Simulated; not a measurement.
Pm, configuration [Xe] 4f5 6s2. All-electron calculation, scalar-relativistic Kohn-Sham, PBE, spin-unpolarised, spherical densities, point nucleus. Program: a radial shooting solver on a logarithmic mesh with Libxc functionals.

Local quantities along the radius. ELF = 1/(1 + alpha^2) is the electron localisation function; alpha = (tau - tau_W)/tau_unif compares the Pauli kinetic energy density with that of the uniform gas; -r V(r) is the screened charge that the Kohn-Sham potential presents (atomic units). tau is taken from the large components.

r (bohr)	ELF	alpha	-r V(r)
0.001829	0.999	0.02585	60.42
0.002146	0.999	0.02706	60.31
0.002518	0.999	0.02869	60.18
0.002979	0.999	0.03098	60.02
0.003496	0.999	0.03389	59.85
0.004102	0.999	0.03776	59.64
0.004814	0.998	0.04296	59.40
0.005649	0.998	0.05004	59.11
0.00663	0.996	0.05990	58.79
0.00778	0.995	0.07393	58.41
0.00913	0.991	0.09446	57.97
0.01071	0.985	0.1254	57.47
0.01257	0.971	0.1736	56.89
0.01475	0.941	0.2507	56.24
0.01731	0.876	0.3758	55.49
0.02032	0.751	0.5754	54.65
0.02384	0.570	0.8677	53.69
0.02798	0.406	1.208	52.61
0.03284	0.328	1.431	51.41
0.03884	0.354	1.352	50.01
0.04558	0.469	1.063	48.56
0.05349	0.619	0.7847	46.96
0.06277	0.721	0.6219	45.20
0.07367	0.744	0.5863	43.27
0.08645	0.676	0.6919	41.19
0.1014	0.513	0.9741	38.96
0.119	0.360	1.332	36.60
0.1397	0.352	1.355	34.14
0.1639	0.500	0.9994	31.65
0.1924	0.676	0.6921	29.09
0.2258	0.750	0.5766	26.50
0.2649	0.689	0.6715	23.91
0.3109	0.431	1.150	21.33
0.3649	0.217	1.902	18.77
0.4282	0.310	1.492	16.40
0.5065	0.618	0.7858	14.01
0.5944	0.735	0.6000	11.81
0.6975	0.685	0.6775	9.786
0.8186	0.507	0.9851	8.003
0.9606	0.326	1.438	6.481
1.127	0.313	1.480	5.238
1.323	0.469	1.064	4.248
1.552	0.617	0.7883	3.417
1.822	0.615	0.7904	2.716
2.138	0.448	1.109	2.132
2.509	0.213	1.920	1.670
2.944	0.113	2.797	1.321
3.455	0.168	2.224	1.104
4.054	0.468	1.066	0.9853
4.758	0.817	0.4735	0.8611
5.583	0.933	0.2669	0.6991
6.605	0.954	0.2184	0.5467
7.751	0.935	0.2642	0.4602
9.096	0.833	0.4476	0.3757
10.67	0.474	1.054	0.2644
12.53	0.075	3.507	0.1582

On this mesh the ELF has minima near r = 0.033, 0.14, 0.36, 1.1, 2.9 bohr, which separate the shells, and maxima near 0.074 (0.74), 0.23 (0.75), 0.59 (0.74), 1.6 (0.62), 6.6 (0.95).

Self-consistent cycle (total energy in hartree, residual of the potential): 1: -10020.06483, 3e+00; 2: -10020.39772, 2e+00; 3: -10020.50947, 6e-01; 4: -10020.56152, 2e-01; 5: -10020.56544, 1e-02; 6: -10020.56589, 7e-03; 7: -10020.56587, 2e-03; 8: -10020.56587, 2e-04; 9: -10020.56587, 1e-04; 10: -10020.56587, 2e-05; 11: -10020.56587, 5e-06; 12: -10020.56587, 5e-07; 13: -10020.56587, 8e-09.

Timing: the calculation behind this needed 0.21 s of wall time on one thread (processor not recorded).
